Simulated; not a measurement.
Values are calculated unless marked as measured or tabulated.
Q: Spin polarisation of the 6d5 shell in Hs+. Start: [Rn] 5f14 6d(up 2.5, down 2.5) 7s2; electrons of 6d are moved from spin down to spin up, other shells keep equal spins. Code: a radial shooting solver on a logarithmic mesh with Libxc functionals. Model: non-relativistic Kohn-Sham, r2SCAN, spin-polarised, spherical densities, point nucleus; meta-GGA in the generalised Kohn-Sham scheme. Estimate the energy gained and the exchange splitting at a moment of 5 Bohr magnetons.

A: At moment 5 the spin-polarisation energy is -5.037 eV and the 6d exchange splitting 4.125 eV, that is 0.825 eV per Bohr magneton; E = -I m^2/4 would give I = 0.806 eV.

Time and hardware: of two timed runs behind this, the shorter took 0.28 s of wall time and the longer 0.29 s, on one thread (processor not recorded).
